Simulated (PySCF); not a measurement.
In(Cp) (C5H5In), SMILES [In+].c1cc[cH-]c1 (of its parts, which are bonded in the computed structure), neutral, multiplicity 1.

The structure is a stationary point at B3LYP-D3(BJ)/def2-SVP. The isomer is the one that the SMILES or the coordinates give; other isomers of the formula were not compared. The def2 effective core potentials stand for the cores of In; spin–orbit coupling is left out.

All values below come from C-PCM-ωB97X/def2-SVP (PySCF 2.14.0).

The values are the electrostatic part of the solvation free energy, E(continuum) − E(gas) at the gas-phase geometry, in a cavity of scaled van der Waals radii (PySCF's table); cavitation and dispersion terms are not included. A continuum can't describe solvent molecules that bind to the metal. In vacuum the orbital gap is 9.26 eV. The dipole moment in vacuum is 2.02 D.

| solvent | ε | ΔG(elec) (kcal/mol) | dipole (D) | gap (eV) |
|---|---|---|---|---|
| water | 78.36 | -3.4 | 3.36 | 9.59 |
| N,N-dimethylformamide | 37.22 | -3.3 | 3.33 | 9.59 |
| n-hexane | 1.88 | -1.4 | 2.53 | 9.38 |
